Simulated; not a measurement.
Consider the redistribution: `C[S][Zn][OH]` + `CS[Si]N` → `C[S][Zn][S]C` + `N[Si]O`.

Gas-phase electronic energies from the program, PBE0-D4/def2-TZVP geometries. CBS: MP2 limit from def2 TZ/QZ plus the TZ coupled-cluster correction, frozen cores. This one scheme is used for every species. Functionals use def2-TZVPP. Scalar relativity is left out up to krypton. Each species was taken in one conformer, which may not be the lowest.

Is it downhill or uphill in electronic energy at CCSD(T)/CBS, and by how much? (An estimate is asked.)

The calculation gave: Downhill: ΔE = -70.2 kJ/mol.

What do these levels give: PBE-D4, r2SCAN, PBE0, MP2/def2-TZVPP, HF/def2-QZVPP, MP2/def2-QZVPP? (An estimate is asked.)

Computed: PBE-D4 -60.8, r2SCAN -67.2, PBE0 -69.4, MP2/def2-TZVPP -66.9, HF/def2-QZVPP -90.2, MP2/def2-QZVPP -66.6 kJ/mol.

Largest T1 diagnostic among the species: 0.015.

In def2-TZVPP, CCSD(T) changes the Hartree–Fock value by +21.9 kJ/mol (the triples alone add +3.8 kJ/mol) and MP2 changes it by +24.7 kJ/mol. From PBE to PBE0 (25 % exact exchange), in def2-TZVPP and without D4, ΔE moves by −7.0 kJ/mol.

Wall times of runs on species here: PBE0-D4/def2-TZVP vibrational analysis (3 runs), 49 to 90 s each. They ran on 2 to 4 threads of AMD EPYC 7R13 or Arm Neoverse V1, plus one NVIDIA H100 GPU for one of the runs. Shared hosts and GPUs; development build.
